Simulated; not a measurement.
Polarisability of neutral rutherfordium, [Rn] 5f14 6d2 7s2, at imaginary frequency. Calculated with a radial shooting solver on a logarithmic mesh with Libxc functionals: non-relativistic Kohn-Sham, exchange-only LDA, spin-polarised, spherical densities, point nucleus; open shells are filled with parallel spins first (spin-orbit coupling, left out, can overturn this in heavy ions); relativity is left out, which matters for an element this heavy. Response by self-consistent Sternheimer equations with the Hartree and adiabatic exchange-only LDA kernel.

w (hartree),alpha1(iw) (bohr^3)
0.00266,168.7
0.0143,165.3
0.0360,150.4
0.0697,121.1
0.118,85.41
0.186,54.67
0.280,33.72
0.413,20.85
0.605,13.05
0.892,8.177
1.35,4.974
2.12,2.814
3.59,1.404
6.94,0.5480
17.5,0.1251

Static values: alpha1 = 168.8 bohr^3 (25.01 angstrom^3; uncoupled 347.9). C6 = 2672, triple-dipole C9 = 312500 atomic units. One-pole (London) frequency 4 C6 / (3 alpha1^2) = 0.125 hartree, against 0.106 for minus the highest occupied eigenvalue. The dipole shielding factor is 0.999, as the force sum rule N/Z = 1.000 demands. Recommended static value: 112 bohr^3 (Schwerdtfeger and Nagle, 2023 table).

Time and hardware: the calculation behind this took 5.1 s (wall time) on one thread (processor not recorded).
